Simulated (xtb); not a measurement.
HP2 (SMILES P#[PH+]), charge +1, singlet, geometry from GFN2-xTB, atoms displaced at random by about 0.02 Å a coordinate.

The xtb input:
```
$ xtb mol.xyz --gfn 1 --chrg 1 --opt --json

# file mol.xyz
3

P      0.02050458     0.00260870    -1.03523194
P      0.01050325    -0.00368121     0.87468971
H     -0.02567967     0.03351290     2.26521845
```

What does this run give for the total energy at the end of the optimisation, HOMO-LUMO gap?


```yaml
total_energy_at_the_end_of_the_optimisation: -5.1778 Eh
HOMO-LUMO gap: 2.74 eV
```
